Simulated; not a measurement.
Reactions of H8O2Si3 (`[SiH3]O[SiH2]O[SiH3]`).

Calculated with an electronic-structure code (gas phase, PBE0-D4/def2-TZVP geometries, no zero-point term in ΔE). CCSD(T)/CBS adds triple-zeta CCSD(T) − MP2 to the extrapolated MP2 energy (def2 sets, frozen cores). This one scheme is used for every species, atoms too. Open shells (•) are unrestricted, without spin–orbit coupling. Spin–orbit coupling would lower the free atoms: a little for O, Si. For Br outer-core shells are correlated without core-valence functions, so the limit isn't a true one: a few kJ/mol of doubt a bond, and 10 to 20 or more in all where bonds break to atoms. Scalar relativity is left out up to krypton. Each species was taken in one conformer, which may not be the lowest.

Order these by ΔE at CCSD(T)/CBS, lowest first. (Best estimate.)
A. `[SiH3]O[SiH2]O[SiH3]` + `C=N` → `C=N[SiH2]O[SiH3]` + `O[SiH3]`
B. `[SiH3]O[SiH2]O[SiH3]` → `O[SiH2][SiH2]O[SiH3]`
C. `[SiH3]O[SiH2]O[SiH3]` → 8 H• + 2 O• + 3 Si•
D. `[SiH3]O[SiH2]O[SiH3]` + `[NH2][AlH2]` → `[AlH2][NH][SiH2]O[SiH3]` + `O[SiH3]`
E. `[SiH3]O[SiH2]O[SiH3]` → `O[SiH](O)[SiH2][SiH3]`
F. `[SiH3]O[SiH2]O[SiH3]` + H₂ → `[SiH3]O[SiH3]` + `O[SiH3]`
G. `[SiH3]O[SiH2]O[SiH3]` + NH₃ → `N[SiH2]O[SiH3]` + `O[SiH3]`
H. `[SiH3]O[SiH2]O[SiH3]` + HBr → `[SiH3]O[SiH2]Br` + `O[SiH3]`

H (+5.9 kcal/mol), D (+13.5 kcal/mol), G (+15.8 kcal/mol), A (+19.0 kcal/mol), F (+27.2 kcal/mol), B (+35.0 kcal/mol), E (+49.6 kcal/mol), C (+1081.6 kcal/mol).

Largest T1 diagnostic: 0.013, for `O[SiH](O)[SiH2][SiH3]`.

Wall-clock times of runs on species here (2 to 13 atoms): PBE0-D4/def2-TZVP relaxation (14 runs), 0.15 s to 3.7 min each on 2 to 4 threads, plus one NVIDIA H100 GPU for one of the runs; PBE0-D4/def2-TZVP vibrational analysis (13 runs), 0.15 s to 4.2 min each on 2 to 4 threads, plus one NVIDIA H100 GPU for one of the runs. They ran on various AMD EPYC and Arm Neoverse processors (where recorded). Some hosts and some GPUs were shared, and the program was a development build.
